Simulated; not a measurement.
All-electron atom: Cr7+ in [He] 2s2 2p5 3s2 3p6 (not the ground configuration).

Calculated with a radial shooting solver on a logarithmic mesh with Libxc functionals: non-relativistic Kohn-Sham, PBE, spin-polarised, spherical densities, point nucleus; open shells are filled with parallel spins first.

Energy parts (hartree):
| part | energy |
|---|---|
| total | -1008.29188 |
| kinetic | 1007.63883 |
| electron-nucleus | -2295.35150 |
| Hartree | 321.78166 |
| exchange-correlation | -42.36087 |

Orbitals (lengths in bohr, moments of r in powers of bohr; <r^-3> diverges for s and p1/2; r(90%) holds 90 % of the orbital's charge):
orbital  occ.  eigenvalue (hartree)      <r>       <r^4>  r(90%)  <r^-3>
1s up       1             -222.2189  0.06418  0.00007793   0.114       -
1s down     1             -222.0940  0.06415  0.00007776   0.114       -
2s up       1             -31.05789   0.2911     0.01725   0.450       -
2s down     1             -30.84015   0.2918     0.01744   0.451       -
2p up       3             -27.62971   0.2552     0.01278   0.417   365.2
2p down     2             -27.37519   0.2560     0.01299   0.418   363.5
3s up       1              -7.69387   0.8158      0.8792    1.20       -
3s down     1              -7.67261   0.8178      0.8872    1.20       -
3p up       3              -6.63757   0.8244      0.9858    1.24   57.97
3p down     3              -6.61349   0.8272      0.9984    1.24   57.65

The highest occupied level is 3p down at -179.96 eV. Spin moment in Bohr magnetons: 1.

The calculation behind this took 0.13 s (wall time) on one thread (processor not recorded).
